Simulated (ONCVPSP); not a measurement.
Fr (Z = 87): excitation energies, all-electron against ONCV

ONCVPSP 4.0.1 input, shortened (lines: element, Z, core and valence counts, functional; n l f; lmax; l rc ep ncon nbas qcut; lloc lpopt rc5 dvloc0; l nproj debl; icmod fcfact rcfact), PBE, scalar-relativistic:

```
  Fr 87.00   13    3        4      upf
    1    0    2.00
    2    0    2.00
    2    1    6.00
    3    0    2.00
    3    1    6.00
    3    2   10.00
    4    0    2.00
    4    1    6.00
    4    2   10.00
    4    3   14.00
    5    0    2.00
    5    1    6.00
    5    2   10.00
    6    0    2.00
    6    1    6.00
    7    0    0.75
    2
    0    3.00    0.00    3    6    4.10
    1    2.70    0.00    5    8    5.80
    2    3.10    0.31    3    6    3.10
    4    2    2.15    0.00
    0    2    3.20
    1    3    1.50
    2    3    3.30
    3    2.00    1.10
```

In the d channel the program set the typed energies aside and used 0.050, 3.350, 6.650 Ha.

Energies are relative to the spin-unpolarised reference configuration 6s2 6p6 7s0.75; without spin polarisation the order of configurations can differ from experiment.

| valence configuration | charge | ΔE all-electron (eV) | error AE − PS (meV) |
| --- | --- | --- | --- |
| 6s2 6p6 7s0 | +1 | 3.383 | -0.2 |
| 6s2 6p5 7s1 | +1 | 15.624 | -13 |

What are ΔE and the potential's error for 6s2 6p6 7s1?

ΔE = -0.652 eV all-electron; the error (AE − PS) is 0.0 meV.

What are ΔE and the potential's error for 6s2 6p6 7s0.5?

ΔE = 0.882 eV all-electron; the error (AE − PS) is -0.1 meV.

Levels in the configuration 6s2 6p6 7s1:

```json
{"level": "6s", "all-electron (eV)": "-28.456", "pseudo (eV)": "-28.453"}
{"level": "6p", "all-electron (eV)": "-12.208", "pseudo (eV)": "-12.208"}
{"level": "7s", "all-electron (eV)": "-2.169", "pseudo (eV)": "-2.169"}
```

The ONCVPSP run behind this took 5.6 s (wall time) on one thread (processor not recorded).
